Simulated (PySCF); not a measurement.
## Input and output

Pm(CH3)3 (singlet in the valence; each metal's 4f electrons, 4 of them, lie in its core potential, out of spins and levels). PySCF 2.14.0, RKS BP86, Pm lcecp-1-SVP with ECP50, C def2-SVP, H def2-SVP; non-relativistic Hamiltonian with scalar-relativistic core potentials where named; density fitting; no spin-orbit coupling. Purpose: all atoms moved at random, sigma 0.03 A.

```python
mol = gto.M(atom='''
Pm     0.03772    -0.03686     0.95036
C      2.18696    -0.03884    -0.06137
H      2.27939     0.74021    -0.86684
H      3.06981     0.24883     0.70209
H      2.53947    -1.00824    -0.45749
C     -1.14202     1.93785    -0.02116
H     -1.75438     1.62684    -0.85240
H     -1.80376     2.52110     0.68226
H     -0.35117     2.65715    -0.44499
C     -1.12061    -1.90054    -0.00731
H     -0.52362    -2.32374    -0.91293
H     -1.26577    -2.73254     0.67030
H     -2.15203    -1.69124    -0.46835''',
    basis={'Pm': 'lcecp-1-SVP', 'C': 'def2-SVP', 'H': 'def2-SVP'},
    ecp={'Pm': 'lcecp-1-SVP'},
    charge=0, spin=0)
mf = dft.RKS(mol, xc='B88,P86')
mf.grids.atom_grid = (50, 194)  # f atoms: unpruned, at least (60, 302)
mf = mf.density_fit()  # fitting sets: Pm AutoAux, C def2-universal-JKFIT, H def2-universal-JKFIT
mf.conv_tol = 1e-08; mf.max_cycle = 55
mf.kernel(dm0)  # dm0: converged density of the relaxed state
mf.nuc_grad_method().kernel()
```

Run from Python with OMP_NUM_THREADS=2; the lines above give its settings. Where DIIS fails, smearing, a level shift and second-order steps follow.
It took 7.3 s on 2 threads of Arm Neoverse V1, with other jobs on the host, from an already converged density.

Where do the frontier levels lie, over both spins?

HOMO -4.91 eV, LUMO -2.16 eV. The 4f levels lie in the core potential and are missing.

What are the Mulliken charges and spins?


```json
{"atom": "Pm1", "charge (e)": "0.909", "spin (e)": "0.000"}
{"atom": "C2", "charge (e)": "-0.459", "spin (e)": "0.000"}
{"atom": "H3", "charge (e)": "0.067", "spin (e)": "0.000"}
{"atom": "H4", "charge (e)": "0.040", "spin (e)": "0.000"}
{"atom": "H5", "charge (e)": "0.059", "spin (e)": "0.000"}
{"atom": "C6", "charge (e)": "-0.466", "spin (e)": "0.000"}
{"atom": "H7", "charge (e)": "0.056", "spin (e)": "0.000"}
{"atom": "H8", "charge (e)": "0.042", "spin (e)": "0.000"}
{"atom": "H9", "charge (e)": "0.055", "spin (e)": "0.000"}
{"atom": "C10", "charge (e)": "-0.458", "spin (e)": "0.000"}
{"atom": "H11", "charge (e)": "0.060", "spin (e)": "0.000"}
{"atom": "H12", "charge (e)": "0.039", "spin (e)": "0.000"}
{"atom": "H13", "charge (e)": "0.057", "spin (e)": "0.000"}
```
The spin of the 4f electrons in the core isn't counted.

What forces act on the atoms (eV/Å)?


```
Pm  -0.61  0.58  0.15
C    1.92  0.88  1.09
H   -0.03 -0.27  0.06
H   -1.47 -0.33 -1.04
H   -0.03 -0.27 -0.34
C    1.42  0.67  0.96
H   -0.73 -0.36 -0.96
H    0.28 -0.15 -0.23
H   -0.69 -0.49  0.39
C   -0.24  0.29 -2.29
H   -0.47  0.40  1.01
H   -0.12 -0.94  0.73
H    0.76  0.00  0.48
```
Forces carry noise of the integration grid, about 0.01 to 0.03 eV/Å.

How does its energy compare with the relaxed singlet of charge +0 in vacuum?

It lies 0.255 eV higher.

An lcecp potential fixes the number of 4f electrons, so in runs with it no electron can move into or out of that shell.
